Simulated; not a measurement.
Stretching the Se3–H4 bond in FHMgSe (SMILES [F][Mg][SeH]) (multiplicity 1 held, fragments rigid). Energies count from the point at 1.475 Å.
Geometry at that point (charge 0, multiplicity 1):
```xyz
4

Mg     0.5347    -1.0479     0.3436
F      1.2991    -2.5474     0.8409
Se    -0.5067     1.0061    -0.3739
H     -0.8817     1.2936     1.0230
```

Restricted levels (R-, RO-) in cc, def2 and unpolarised 6-31G sets keep to the state of the molecule at rest. Unrestricted levels (U-) break spin symmetry where that is lower. Levels need not reach the same state.

Frozen-core correlation. Filled d and f shells under p-block atoms count as core.

The values were computed with an electronic-structure code (Gaussian basis) for Hartree–Fock, density functionals and correlated methods. Each number belongs to the level named beside it.

Q: One of these levels gives 83.23 kcal/mol for the energy at R = 4.719 Å. Name it.
(A) R-CCSD/def2-TZVPP
(B) R-MP2/def2-TZVPP
(C) U-B3LYP/def2-TZVPP

A: C, U-B3LYP/def2-TZVPP. The others give 105.74 (R-MP2/def2-TZVPP), 95.42 (R-CCSD/def2-TZVPP). With the bond stretched this far, both restricted levels end too high: that is a failure of MP2 and CCSD on a closed-shell reference, not the bond's true energy.

Doubts at one or more of the structures used: a spin-contaminated determinant (U-B3LYP/def2-TZVPP); a restricted determinant that unrestricted orbitals would lower (R-MP2/def2-TZVPP, R-CCSD/def2-TZVPP); other coupled-cluster roots lie near (R-CCSD/def2-TZVPP).

The program is a quantum-chemistry and plane-wave code.
